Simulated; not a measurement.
Reaction (formal exchange of groups at the Se–C bond): `C[Se]C` + `[F][GaH2]` → `C[Se][GaH][F]` + CH₄

Program: an electronic-structure code. Geometries: PBE0-D4/def2-TZVP. ΔE: electronic, gas phase. CBS: MP2 limit from def2 TZ/QZ plus the TZ coupled-cluster correction, frozen cores. This one scheme is used for every species. Functionals use def2-TZVPP. For Ga, Se outer-core shells are correlated without core-valence functions, which leaves a few kJ/mol of doubt a bond. Scalar relativity is left out up to krypton. One conformer a species, not always the lowest.

`C[Se]C`:

Cartesian coordinates in Å:
```
C -0.830 -1.177 -0.189
Se -0.922 0.730 -0.539
C 0.821 1.184 0.183
H 0.004 -1.622 -0.729
H -1.763 -1.612 -0.545
H -0.732 -1.362 0.880
H 0.871 0.931 1.242
H 1.607 0.669 -0.368
H 0.945 2.260 0.065
```

`[F][GaH2]`:

Z-matrix (Å, degrees):
```
Ga
F 1 1.759
H 1 1.555 2 113.8
H 1 1.555 2 113.8 3 -180.0
```

`C[Se][GaH][F]`:

```xyz
8

C     1.054    0.909    0.310
Se   -0.098   -0.198    1.454
Ga   -1.351   -1.181   -0.199
F    -0.882   -0.644   -1.813
H     0.905    1.949    0.593
H     0.794    0.761   -0.735
H     2.085    0.613    0.489
H    -2.506   -2.209   -0.100
```

CH₄:

```xyz
5

C     0.000    0.000    0.000
H    -0.127    0.594   -0.905
H     1.007   -0.416    0.022
H    -0.728   -0.810    0.008
H    -0.151    0.633    0.874
```

(1) Is it downhill or uphill in electronic energy at CCSD(T)/CBS, and by how much? (An estimate is asked.)

(2) What do these levels give: CAM-B3LYP-D4, PBE-QIDH, PBE0, LC-ωPBE, MP2/def2-SVP, CCSD/def2-SVP? (Estimate.)

Largest T1 diagnostic among the species: 0.014.

Results:

(1) The calculation gave: Downhill: ΔE = -38.2 kcal/mol.

(2) The calculation gave: CAM-B3LYP-D4 -37.2, PBE-QIDH -38.1, PBE0 -37.8, LC-ωPBE -36.1, MP2/def2-SVP -40.0, CCSD/def2-SVP -39.0 kcal/mol.

Leaving LDA and LC-ωPBE aside and taking each functional with its dispersion term where it has one, the values, not all of them listed here, spread over 2.8 kcal/mol, from r2SCAN0-D4 to ωB97X-V. At CCSD(T), def2-SVP lies −1.0 kcal/mol from the extrapolated value and def2-TZVPP +1.0 kcal/mol.

Wall times of runs on species here (4 to 9 atoms): CAM-B3LYP-D4/def2-TZVPP single point (4 runs), 0.35 to 4.2 s each; LC-wPBE/def2-TZVPP single point (2 runs), 1.9 to 2.9 s each; B3LYP-D4/def2-TZVPP single point (4 runs), 0.4 to 4.9 s each; r2SCAN0-D4/def2-TZVPP single point (4 runs), 0.5 to 6 s each; PBE0-D4/def2-TZVP relaxation (4 runs), 0.85 s to 2 min each; PBE0-D4/def2-TZVP vibrational analysis (4 runs), 1.7 s to 2.2 min each. They ran on 2 to 4 threads (processor not recorded). The program was a development build.
